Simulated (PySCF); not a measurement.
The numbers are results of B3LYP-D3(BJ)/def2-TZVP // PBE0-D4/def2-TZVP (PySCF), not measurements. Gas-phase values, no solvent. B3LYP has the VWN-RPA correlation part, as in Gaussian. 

Reference species (SMILES): `CB(C)C` (neutral, multiplicity 1).

S1 oscillator strength: 0.000
dipole moment: 0.03 D

Changed species: `CB(Cl)Cl` (1 of 3 Cl replaced by CH3; the reference has 3 of 3 Cl replaced by CH3).

Predict the effect on the S1 oscillator strength and dipole moment.

the S1 oscillator strength is nearly the same; the dipole moment increases by 1.36 D, to 1.39 D.
